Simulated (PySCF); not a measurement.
Cost against size for one kind of job: GIAO PBE0/pcSseg-1 NMR shielding, non-relativistic, gas phase in PySCF; work: shieldings, ring-centre shieldings, charges and field gradients. Hardware: an Arm Neoverse V2 with one thread, shared host. The host was shared with other jobs, so the times are rough.

```tsv
species (SMILES)	atoms	electrons	basis functions	SCF cycles	wall time
CSc1nnc(F)o1	11	68	158	14	?
O=S(=O)(O)c1ccco1	13	76	180	15	21 s
C=CP1C[C@@H](F)[C@@H]1C	18	70	193	14	35 s
C=CC1=[O+][AlH2-][O]C(F)=CC1	18	82	217	14	63 s
C=CCC1=[O+][AlH2-][O]C(F)=C1	18	82	217	14	43 s
CS(=O)(=O)[C@@H]1CNC(=O)C1	19	86	222	15	?
Nc1cccc([S][GeH3])c1	18	100	229	12	52 s
C[S][GeH2][c]1cccnc1	18	100	229	12	41 s
CC/C=P/N1CCCC1	23	78	230	14	40 s
C=CP(NC)C1CCC1	23	78	230	14	44 s
C=C(C)c1ccc(C=O)cc1	21	78	237	15	?
```

Question: Estimate the withheld figures.

Answer: `CSc1nnc(F)o1`: 18 s; `CS(=O)(=O)[C@@H]1CNC(=O)C1`: 47 s; `C=C(C)c1ccc(C=O)cc1`: 52 s.

Question: Which species took longest, and how many times the shortest run?

Answer: `C=CC1=[O+][AlH2-][O]C(F)=CC1`, at 63 s: about 3.5 times the shortest (18 s).
